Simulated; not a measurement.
`F[SiH2]C[SiH2]F` + HCl → `F[SiH2]Cl` + `C[SiH2]F` at 600 K and 1 bar (ligand exchange at the Si–C bond).

Program: an electronic-structure code. Geometries: PBE0-D4/def2-TZVP. ΔE: electronic, gas phase. CCSD(T)/CBS adds triple-zeta CCSD(T) − MP2 to the extrapolated MP2 energy (def2 sets, frozen cores). This one scheme is used for every species. Each species was taken in one conformer, which may not be the lowest.

```
          species  CCSD(T)/CBS energy (Eh)  H − E (kJ/mol)  S (J/(mol·K))
`F[SiH2]C[SiH2]F`               -819.54869           243.5          464.6
              HCl               -460.38127            35.4          207.2
      `F[SiH2]Cl`               -849.96195            91.1          329.4
       `C[SiH2]F`               -430.00374           191.3          351.0
```

H − E and S are ideal-gas, rigid-rotor, harmonic terms from PBE0-D4/def2-TZVP, for one conformer and one mirror image of each species. 1 Eh = 2625.50 kJ/mol, R = 8.31446 J/(mol·K).

Question: By hand: ΔE, ΔH, ΔS and ΔG.

Answer: ΔE = (-849.96195) + (-430.00374) − (-819.54869) − (-460.38127) = -0.03573 Eh = -93.8 kJ/mol. Δ(H − E) = 91.1 + 191.3 − 243.5 − 35.4 = 3.5, so ΔH = -90.3 kJ/mol. ΔS = 329.4 + 351.0 − 464.6 − 207.2 = 8.6 J/(mol·K). ΔG = -90.3 − 600 × (8.6)/1000 = -95.5 kJ/mol.

Question: By hand: the equilibrium constant, and the temperature at which ΔG would vanish if ΔH and ΔS stayed fixed.

Answer: log₁₀ K = −ΔG/(RT ln 10) = 8.3. ΔH and −TΔS have one sign here, so there is no such temperature.

The number of gas molecules stays the same, so ΔS is small and ΔH decides. A doubt of 5 kJ/mol in ΔE shifts log₁₀ K by 0.4 here. Other conformers and mirror images would add mixing entropy, several J/(mol·K) or more a flexible species. Modes under 60 cm⁻¹, often nearly free rotors, make the harmonic entropy too high. These are equilibria of isolated gas molecules and say nothing of rates. Largest T1 diagnostic: 0.011 (customary marks: 0.02 for closed shells, 0.045 for open ones).

ΔS is within the doubt of such terms, so its sign, and with it that verdict, could turn.

Wall times of runs on species here (2 to 11 atoms): PBE0-D4/def2-TZVP relaxation (4 runs), 0.65 to 13 s each; PBE0-D4/def2-TZVP vibrational analysis (4 runs), 1.5 to 99 s each. They ran on 2 to 4 threads of AMD EPYC 7R13 or AMD EPYC 9B14 (where recorded). Some hosts were shared, so the times are rough. The program was a development build.
